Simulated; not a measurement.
Molecular dynamics of FGaH6Si

The input (input.yaml):

```yaml
crystal:
  periodic: [false, false, false]
  atoms:
    - { symbol: Ga, position_ang: [-1.184304, -0.165042, -0.963709] }
    - { symbol: F, position_ang: [0.495511, 0.503205, -1.579331] }
    - { symbol: H, position_ang: [-1.395531, -1.607433, -1.545641] }
    - { symbol: H, position_ang: [-2.229294, 1.00613, -0.980454] }
    - { symbol: H, position_ang: [1.199467, 0.459355, -0.403584] }
    - { symbol: Si, position_ang: [0.219172, -0.181346, 1.176958] }
    - { symbol: H, position_ang: [1.613122, 0.411492, 0.365474] }
    - { symbol: H, position_ang: [0.983285, -1.32336, 1.736892] }
    - { symbol: H, position_ang: [0.298572, 0.896896, 2.193494] }
basis:
  gaussian: { orbitals: def2-SVP }
hamiltonian:
  xc: hf
md:
  timestep: 0.5
  n_steps: 200
  ensemble: nve
  temperature: 300.0
  initial_velocities: maxwell_boltzmann
  seed: 12040
```

Launched with:

```bash
$ dft run input.yaml --threads 2 --pin off --max-ram 3072MiB --backend cpu --events-out ev --progress --plain --runs-dir out
```

It starts at the highest image of a converged band. Of that band: Neighbouring images differ by up to 1.4 eV, so the band resolves the path poorly. A vibrational analysis at the climbing image gives one clearly imaginary mode, 823i cm⁻¹: a first-order saddle point.

Output, in part (one step line in 3, the closing report, with atoms numbered from 0):

```
md step     0: t =     0.00 fs  T =   300.0 K  F+E_penalty+E_count = -62984.11115741 eV  E_kin = 0.271446 eV  conserved = -62983.83971142 eV  (27 SCF iters)
md step     3: t =     1.50 fs  T =   238.1 K  F+E_penalty+E_count = -62984.05430665 eV  E_kin = 0.215456 eV  conserved = -62983.83885066 eV  (23 SCF iters)
md step     6: t =     3.00 fs  T =   139.7 K  F+E_penalty+E_count = -62983.96449195 eV  E_kin = 0.126374 eV  conserved = -62983.83811841 eV  (24 SCF iters)
md step     9: t =     4.50 fs  T =   111.5 K  F+E_penalty+E_count = -62983.93880124 eV  E_kin = 0.100851 eV  conserved = -62983.83795013 eV  (23 SCF iters)
md step    12: t =     6.00 fs  T =   180.6 K  F+E_penalty+E_count = -62984.00170890 eV  E_kin = 0.163414 eV  conserved = -62983.83829459 eV  (23 SCF iters)
md step    15: t =     7.50 fs  T =   298.5 K  F+E_penalty+E_count = -62984.10894475 eV  E_kin = 0.270130 eV  conserved = -62983.83881426 eV  (22 SCF iters)
md step    18: t =     9.00 fs  T =   391.8 K  F+E_penalty+E_count = -62984.19395211 eV  E_kin = 0.354526 eV  conserved = -62983.83942657 eV  (22 SCF iters)
md step    21: t =    10.50 fs  T =   376.0 K  F+E_penalty+E_count = -62984.18126245 eV  E_kin = 0.340239 eV  conserved = -62983.84102324 eV  (22 SCF iters)
md step    24: t =    12.00 fs  T =   178.3 K  F+E_penalty+E_count = -62983.99863441 eV  E_kin = 0.161350 eV  conserved = -62983.83728403 eV  (22 SCF iters)
md step    27: t =    13.50 fs  T =   333.8 K  F+E_penalty+E_count = -62984.14106505 eV  E_kin = 0.301993 eV  conserved = -62983.83907164 eV  (22 SCF iters)
md step    30: t =    15.00 fs  T =   648.2 K  F+E_penalty+E_count = -62984.42874672 eV  E_kin = 0.586497 eV  conserved = -62983.84224944 eV  (23 SCF iters)
md step    33: t =    16.50 fs  T =   616.2 K  F+E_penalty+E_count = -62984.39680586 eV  E_kin = 0.557542 eV  conserved = -62983.83926379 eV  (23 SCF iters)
md step    36: t =    18.00 fs  T =   566.3 K  F+E_penalty+E_count = -62984.34996472 eV  E_kin = 0.512384 eV  conserved = -62983.83758047 eV  (23 SCF iters)
md step    39: t =    19.50 fs  T =   748.6 K  F+E_penalty+E_count = -62984.51574335 eV  E_kin = 0.677357 eV  conserved = -62983.83838635 eV  (22 SCF iters)
md step    42: t =    21.00 fs  T =   991.3 K  F+E_penalty+E_count = -62984.74198449 eV  E_kin = 0.896991 eV  conserved = -62983.84499366 eV  (22 SCF iters)
md step    45: t =    22.50 fs  T =   764.7 K  F+E_penalty+E_count = -62984.52633160 eV  E_kin = 0.691943 eV  conserved = -62983.83438829 eV  (22 SCF iters)
md step    48: t =    24.00 fs  T =  1069.1 K  F+E_penalty+E_count = -62984.81316079 eV  E_kin = 0.967361 eV  conserved = -62983.84579965 eV  (22 SCF iters)
md step    51: t =    25.50 fs  T =  1061.9 K  F+E_penalty+E_count = -62984.80162748 eV  E_kin = 0.960870 eV  conserved = -62983.84075787 eV  (22 SCF iters)
md step    54: t =    27.00 fs  T =   865.8 K  F+E_penalty+E_count = -62984.62005785 eV  E_kin = 0.783403 eV  conserved = -62983.83665447 eV  (22 SCF iters)
md step    57: t =    28.50 fs  T =  1071.5 K  F+E_penalty+E_count = -62984.80978209 eV  E_kin = 0.969485 eV  conserved = -62983.84029748 eV  (22 SCF iters)
md step    60: t =    30.00 fs  T =  1117.0 K  F+E_penalty+E_count = -62984.85781173 eV  E_kin = 1.010662 eV  conserved = -62983.84714945 eV  (22 SCF iters)
md step    63: t =    31.50 fs  T =   920.1 K  F+E_penalty+E_count = -62984.66837158 eV  E_kin = 0.832541 eV  conserved = -62983.83583085 eV  (23 SCF iters)
md step    66: t =    33.00 fs  T =  1202.1 K  F+E_penalty+E_count = -62984.93353934 eV  E_kin = 1.087656 eV  conserved = -62983.84588381 eV  (31 SCF iters)
md step    69: t =    34.50 fs  T =   906.5 K  F+E_penalty+E_count = -62984.65680732 eV  E_kin = 0.820223 eV  conserved = -62983.83658407 eV  (33 SCF iters)
md step    72: t =    36.00 fs  T =  1014.7 K  F+E_penalty+E_count = -62984.75669340 eV  E_kin = 0.918094 eV  conserved = -62983.83859963 eV  (32 SCF iters)
md step    75: t =    37.50 fs  T =  1213.0 K  F+E_penalty+E_count = -62984.94654292 eV  E_kin = 1.097589 eV  conserved = -62983.84895407 eV  (31 SCF iters)
md step    78: t =    39.00 fs  T =   892.6 K  F+E_penalty+E_count = -62984.63839033 eV  E_kin = 0.807649 eV  conserved = -62983.83074117 eV  (31 SCF iters)
md step    81: t =    40.50 fs  T =  1315.9 K  F+E_penalty+E_count = -62985.03879483 eV  E_kin = 1.190651 eV  conserved = -62983.84814426 eV  (32 SCF iters)
md step    84: t =    42.00 fs  T =  1122.8 K  F+E_penalty+E_count = -62984.85347090 eV  E_kin = 1.015933 eV  conserved = -62983.83753748 eV  (32 SCF iters)
md step    87: t =    43.50 fs  T =  1177.2 K  F+E_penalty+E_count = -62984.90288151 eV  E_kin = 1.065119 eV  conserved = -62983.83776263 eV  (32 SCF iters)
md step    90: t =    45.00 fs  T =  1445.3 K  F+E_penalty+E_count = -62985.15640531 eV  E_kin = 1.307695 eV  conserved = -62983.84871048 eV  (31 SCF iters)
md step    93: t =    46.50 fs  T =  1073.7 K  F+E_penalty+E_count = -62984.80180906 eV  E_kin = 0.971512 eV  conserved = -62983.83029671 eV  (32 SCF iters)
md step    96: t =    48.00 fs  T =  1473.7 K  F+E_penalty+E_count = -62985.18273663 eV  E_kin = 1.333431 eV  conserved = -62983.84930584 eV  (31 SCF iters)
md step    99: t =    49.50 fs  T =  1304.8 K  F+E_penalty+E_count = -62985.01932566 eV  E_kin = 1.180636 eV  conserved = -62983.83868943 eV  (33 SCF iters)
md step   102: t =    51.00 fs  T =  1215.3 K  F+E_penalty+E_count = -62984.93678156 eV  E_kin = 1.099633 eV  conserved = -62983.83714852 eV  (33 SCF iters)
md step   105: t =    52.50 fs  T =  1433.2 K  F+E_penalty+E_count = -62985.14410670 eV  E_kin = 1.296808 eV  conserved = -62983.84729868 eV  (32 SCF iters)
md step   108: t =    54.00 fs  T =  1017.6 K  F+E_penalty+E_count = -62984.75296176 eV  E_kin = 0.920733 eV  conserved = -62983.83222907 eV  (30 SCF iters)
md step   111: t =    55.50 fs  T =  1307.3 K  F+E_penalty+E_count = -62985.03157637 eV  E_kin = 1.182832 eV  conserved = -62983.84874415 eV  (31 SCF iters)
md step   114: t =    57.00 fs  T =  1206.9 K  F+E_penalty+E_count = -62984.93142931 eV  E_kin = 1.092046 eV  conserved = -62983.83938335 eV  (32 SCF iters)
md step   117: t =    58.50 fs  T =  1086.0 K  F+E_penalty+E_count = -62984.81944517 eV  E_kin = 0.982645 eV  conserved = -62983.83680016 eV  (33 SCF iters)
md step   120: t =    60.00 fs  T =  1334.9 K  F+E_penalty+E_count = -62985.05401420 eV  E_kin = 1.207861 eV  conserved = -62983.84615284 eV  (30 SCF iters)
md step   123: t =    61.50 fs  T =   970.1 K  F+E_penalty+E_count = -62984.71310111 eV  E_kin = 0.877804 eV  conserved = -62983.83529668 eV  (31 SCF iters)
md step   126: t =    63.00 fs  T =  1196.7 K  F+E_penalty+E_count = -62984.93027519 eV  E_kin = 1.082781 eV  conserved = -62983.84749465 eV  (30 SCF iters)
md step   129: t =    64.50 fs  T =  1228.5 K  F+E_penalty+E_count = -62984.95238341 eV  E_kin = 1.111608 eV  conserved = -62983.84077571 eV  (31 SCF iters)
md step   132: t =    66.00 fs  T =  1080.0 K  F+E_penalty+E_count = -62984.81381406 eV  E_kin = 0.977174 eV  conserved = -62983.83664041 eV  (31 SCF iters)
md step   135: t =    67.50 fs  T =  1330.3 K  F+E_penalty+E_count = -62985.04841871 eV  E_kin = 1.203660 eV  conserved = -62983.84475893 eV  (31 SCF iters)
md step   138: t =    69.00 fs  T =  1038.8 K  F+E_penalty+E_count = -62984.77861786 eV  E_kin = 0.939889 eV  conserved = -62983.83872862 eV  (32 SCF iters)
md step   141: t =    70.50 fs  T =  1141.6 K  F+E_penalty+E_count = -62984.87884606 eV  E_kin = 1.032973 eV  conserved = -62983.84587345 eV  (32 SCF iters)
md step   144: t =    72.00 fs  T =  1197.0 K  F+E_penalty+E_count = -62984.92444583 eV  E_kin = 1.083111 eV  conserved = -62983.84133492 eV  (32 SCF iters)
md step   147: t =    73.50 fs  T =  1016.6 K  F+E_penalty+E_count = -62984.75606624 eV  E_kin = 0.919830 eV  conserved = -62983.83623639 eV  (33 SCF iters)
md step   150: t =    75.00 fs  T =  1293.5 K  F+E_penalty+E_count = -62985.01446604 eV  E_kin = 1.170429 eV  conserved = -62983.84403669 eV  (33 SCF iters)
md step   153: t =    76.50 fs  T =  1068.0 K  F+E_penalty+E_count = -62984.80795576 eV  E_kin = 0.966344 eV  conserved = -62983.84161134 eV  (23 SCF iters)
md step   156: t =    78.00 fs  T =  1062.8 K  F+E_penalty+E_count = -62984.80572399 eV  E_kin = 0.961668 eV  conserved = -62983.84405592 eV  (23 SCF iters)
md step   159: t =    79.50 fs  T =  1149.9 K  F+E_penalty+E_count = -62984.88278443 eV  E_kin = 1.040492 eV  conserved = -62983.84229256 eV  (30 SCF iters)
md step   162: t =    81.00 fs  T =   914.0 K  F+E_penalty+E_count = -62984.66309000 eV  E_kin = 0.827006 eV  conserved = -62983.83608363 eV  (23 SCF iters)
md step   165: t =    82.50 fs  T =  1162.1 K  F+E_penalty+E_count = -62984.89441453 eV  E_kin = 1.051529 eV  conserved = -62983.84288564 eV  (23 SCF iters)
md step   168: t =    84.00 fs  T =  1013.1 K  F+E_penalty+E_count = -62984.76030365 eV  E_kin = 0.916702 eV  conserved = -62983.84360172 eV  (23 SCF iters)
md step   171: t =    85.50 fs  T =   958.5 K  F+E_penalty+E_count = -62984.70971245 eV  E_kin = 0.867304 eV  conserved = -62983.84240853 eV  (23 SCF iters)
md step   174: t =    87.00 fs  T =  1084.3 K  F+E_penalty+E_count = -62984.82407386 eV  E_kin = 0.981087 eV  conserved = -62983.84298710 eV  (23 SCF iters)
md step   177: t =    88.50 fs  T =   825.1 K  F+E_penalty+E_count = -62984.58231934 eV  E_kin = 0.746538 eV  conserved = -62983.83578164 eV  (23 SCF iters)
md step   180: t =    90.00 fs  T =  1089.2 K  F+E_penalty+E_count = -62984.82753846 eV  E_kin = 0.985532 eV  conserved = -62983.84200627 eV  (23 SCF iters)
md step   183: t =    91.50 fs  T =  1048.2 K  F+E_penalty+E_count = -62984.79386566 eV  E_kin = 0.948467 eV  conserved = -62983.84539875 eV  (23 SCF iters)
md step   186: t =    93.00 fs  T =   973.8 K  F+E_penalty+E_count = -62984.72199734 eV  E_kin = 0.881089 eV  conserved = -62983.84090867 eV  (24 SCF iters)
md step   189: t =    94.50 fs  T =  1143.9 K  F+E_penalty+E_count = -62984.87898036 eV  E_kin = 1.035049 eV  conserved = -62983.84393116 eV  (24 SCF iters)
md step   192: t =    96.00 fs  T =   854.2 K  F+E_penalty+E_count = -62984.60846314 eV  E_kin = 0.772909 eV  conserved = -62983.83555378 eV  (24 SCF iters)
md step   195: t =    97.50 fs  T =  1117.7 K  F+E_penalty+E_count = -62984.85245364 eV  E_kin = 1.011323 eV  conserved = -62983.84113069 eV  (24 SCF iters)
md step   198: t =    99.00 fs  T =  1167.8 K  F+E_penalty+E_count = -62984.90362190 eV  E_kin = 1.056622 eV  conserved = -62983.84700015 eV  (23 SCF iters)
md step   200: t =   100.00 fs  T =   933.1 K  F+E_penalty+E_count = -62984.67468986 eV  E_kin = 0.844299 eV  conserved = -62983.83039046 eV  (26 SCF iters)
Total energy: -62984.67468986 eV, -2314.6441023063 hartree
Atom 0 at    -1.373463    -0.281870    -0.691762 Å, force     0.184516     0.213216    -0.217419 eV/Å
Atom 1 at     1.623159     1.098173    -2.787356 Å, force    -6.988412    -3.330136    -4.300479 eV/Å
Atom 2 at    -1.322910    -1.589913    -1.608790 Å, force    -0.244389     0.411267     0.094117 eV/Å
Atom 3 at    -2.046381     1.133257    -1.030199 Å, force    -0.016519    -0.519429    -0.132772 eV/Å
Atom 4 at     2.260686     1.401659    -2.385106 Å, force     6.925613     3.296314     4.367553 eV/Å
Atom 5 at    -0.052759    -0.303626     1.353555 Å, force     1.195349     0.812922     0.277725 eV/Å
Atom 6 at     1.337056     0.350043     1.007917 Å, force    -1.116200    -0.484980     0.239525 eV/Å
Atom 7 at     0.247629    -1.633035     1.894837 Å, force     0.085044    -0.441295    -0.008373 eV/Å
Atom 8 at    -0.599332     0.455290     2.525124 Å, force    -0.025003     0.042121    -0.319878 eV/Å
Dipole moment:     0.109669     0.096243     0.008322 e Å
```

All steps were run. The conserved energy stayed within 1.2 meV per atom of its start (net change 1 meV per atom), so the integration is sound. The kinetic energy rose, since the run started high on the potential surface and went downhill. It ends in pieces (FH + GaH5Si), so much of that is their flight and rotation, not heat. A run of 0.1 ps of so small a system gives no equilibrium averages. The orbitals stay closed-shell, which can raise the energy where a bond breaks towards radicals; this wasn't checked here.

Between its relaxed ends the band would form Ga1–Si6, F2–H5 and break Ga1–F2, H5–Si6. These pairs go: Ga1–Si6 2.56 → 2.43 Å, F2–H5 1.37 → 0.81 Å, Ga1–F2 1.91 → 3.91 Å, H5–Si6 1.97 → 4.72 Å. In the last frame they stand as after the step (other bonds may differ from the relaxed reactants and products). Also parted: H5–H7 0.87 → 3.67 Å. It ends as FH + GaH5Si. Pairs count as bonded within 1.25 times the sum of covalent radii (0.12 Å more for H–H).

Last frame:

```xyz
9
Properties=species:S:1:pos:R:3
Ga -1.373 -0.282 -0.692
F 1.623 1.098 -2.787
H -1.323 -1.590 -1.609
H -2.046 1.133 -1.030
H 2.261 1.402 -2.385
Si -0.053 -0.304 1.354
H 1.337 0.350 1.008
H 0.248 -1.633 1.895
H -0.599 0.455 2.525
```

Run time: 3 min on 2 threads of AMD EPYC 7B13 (Zen 3), on a shared host, peak memory 0.21 GiB.
